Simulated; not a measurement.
Reactions of C2H8SiSn, SMILES `C=C[SiH2][SnH3]`.

Gas-phase electronic energies from the program, PBE0-D4/def2-TZVP geometries. CBS: MP2 limit from def2 TZ/QZ plus the TZ coupled-cluster correction, frozen cores. This one scheme is used for every species. DFT in def2-TZVPP. Elements past krypton have def2 core potentials. For Br, Se, Sn outer-core shells are correlated without core-valence functions, which leaves a few kJ/mol of doubt a bond. Scalar relativity is left out up to krypton. One conformer a species, not always the lowest.

| reaction | HF/CBS(def2) (eV) | B2PLYP (eV) | CCSD(T)/CBS(def2) (eV) |
| --- | --- | --- | --- |
| `C=C[SiH2][SnH3]` + HBr → `C=C[SiH2]Br` + `[SnH4]` | -0.93 | -0.75 | -0.70 |
| `C=C[SiH2][SnH3]` + `C[SeH]` → `C[Se][SnH3]` + `C=C[SiH3]` | -0.61 | -0.49 | -0.50 |
| `C=C[SiH2][SnH3]` + `CCO` → `OC[CH2][SnH3]` + `C=C[SiH3]` | 0.51 | 0.53 | 0.51 |
| `C=C[SiH2][SnH3]` + `CNC` → `C=CN(C)C` + `[SiH3][SnH3]` | 0.22 | 0.14 | 0.20 |
| `C=C[SiH2][SnH3]` + H–F → `[F][SnH3]` + `C=C[SiH3]` | -0.61 | -0.36 | -0.22 |
| `C=C[SiH2][SnH3]` + `O[SiH](F)F` → `C=C[SiH2]O[SiH](F)F` + `[SnH4]` | -1.18 | -0.91 | -0.84 |
| `C=C[SiH2][SnH3]` + NH₃ → `C=C[SiH2]N` + `[SnH4]` | -0.42 | -0.25 | -0.15 |
| `C=C[SiH2][SnH3]` + NH₃ → `N[SiH2][SnH3]` + `C=C` | -0.52 | -0.40 | -0.36 |
| `C=C[SiH2][SnH3]` + `BC=C` → `B[C](=C)[SnH3]` + `C=C[SiH3]` | 0.47 | 0.49 | 0.47 |
| `C=C[SiH2][SnH3]` + `OB(O)O` → `C=COB(O)O` + `[SiH3][SnH3]` | 0.54 | 0.61 | 0.70 |

Largest T1 diagnostic: 0.014, for `[F][SnH3]`.

Wall times of runs on species here (2 to 14 atoms): PBE0-D4/def2-TZVPP single point (24 runs), 0.15 to 6.5 s each on 2 to 4 threads, plus one NVIDIA H100 GPU for one of the runs; PBE0-D4/def2-TZVP vibrational analysis (19 runs), 1.2 s to 5.3 min each on 2 to 4 threads. They ran on various AMD EPYC, Arm Neoverse and Intel Xeon processors (where recorded). Some hosts and some GPUs were shared with other jobs. The program was a development build.
